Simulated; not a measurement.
Input (PBE0/6-31G*):

Input:
```yaml
crystal:
  periodic: [false, false, false]
  atoms:
    - {symbol: C, position_ang: [-0.63163360, 0.23047242, 0.02745480]}
    - {symbol: N, position_ang: [0.56164908, -0.20493625, -0.02441283]}
    - {symbol: H, position_ang: [-1.46106849, -0.46734349, -0.01134229]}
    - {symbol: H, position_ang: [-0.81208885, 1.29678017, 0.11014810]}
    - {symbol: H, position_ang: [1.36386217, 0.42161568, 0.00949276]}
    - {symbol: H, position_ang: [0.76755320, -1.19933311, -0.10213757]}
basis:
  gaussian:
    orbitals: 6-31G*
hamiltonian:
  xc: {name: PBE0}
total_charge: 1
```

Output:

```
Functional definition: PBE0
integrals: 0.01 GiB planned
409 factors; integrals over basis functions are off by at most 1.3e-3 eV
mean field: 0.08 GiB planned
mean field evaluation 1: about -2573.5493 eV, gradient 6.2e1 eV
mean field evaluation 2: about -2569.7337 eV, gradient 7.3e1 eV
mean field evaluation 4: about -2581.1549 eV, gradient 1.9e0 eV
mean field evaluation 8: about -2581.1621 eV, gradient 2.2e-2 eV
mean field -2581.16214794 eV, -94.8559593622 hartree, gradient 4.9e-5 eV, S^2 0.000000; 0 other end points of the search recorded, 0 dependent functions left out
reference -2581.16216032 eV, -94.8559598171 hartree; 8, 8 occupied and 30, 30 virtual orbitals, 409 factors
Total energy: -2581.16216032 eV, -94.8559598171 hartree
```

It need not be the lowest isomer of its formula.
